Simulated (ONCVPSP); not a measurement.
**Configuration tests for Zr (ONCV)**

- Element: zirconium (Zr)
- Generator: ONCVPSP 4.0.1
- Type: optimised norm-conserving Vanderbilt (ONCV)
- Functional: LDA (Perdew-Zunger)
- Relativity: scalar-relativistic
- Frozen core: [Kr]
- Valence charge: 4
- Reference configuration: 4d2 5s1 (charge +1)
- Partial waves: 5s: rc 3.15 bohr, ncon 5, nbas 8, qcut 1.7 1/bohr, 1 projector; p scattering state at 0.27 Ha: rc 3.25 bohr, ncon 4, nbas 9, qcut 2.7 1/bohr, 2 projectors, debl 2.1 Ha; 4d: rc 2.00 bohr, ncon 4, nbas 9, qcut 4.4 1/bohr, 2 projectors, debl 3.8 Ha; f scattering state at 0.29 Ha: rc 3.05 bohr, ncon 4, nbas 8, qcut 3.6 1/bohr, 1 projector
- Local potential: polynomial inside 1.80 bohr (lpopt 5, dvloc0 2 Ha)
- Core correction: Teter function, fcfact 3.25, rcfact 1.1

In the p channel the program set the typed energies aside and used 0.050, 2.150 Ha.

Energies are relative to the spin-unpolarised reference configuration 4d2 5s1; without spin polarisation the order of configurations can differ from experiment. Not all tests gave a result: 1 of 4 tests not solved or not reliable.

| valence configuration | charge | ΔE all-electron (eV) | error AE − PS (meV) |
| --- | --- | --- | --- |
| 4d2 5s2 | 0 | -7.352 | +9.5 |
| 4d2 5s0 | +2 | 13.242 | +32 |
| 4d2 5s0 5p2 | 0 | -0.956 | +58 |

Levels in the configuration 4d2 5s0:

```json
{"level": "4d", "all-electron (eV)": "-17.513", "pseudo (eV)": "-17.451"}
```

Note: ghosts flagged at negative energy: s at -23.3 eV; GHOST(+) flagged for p at 66.1 eV. A true bound ghost makes a file unfit for plane-wave use.

The ONCVPSP run behind this took 3 s (wall time) on one thread (processor not recorded).
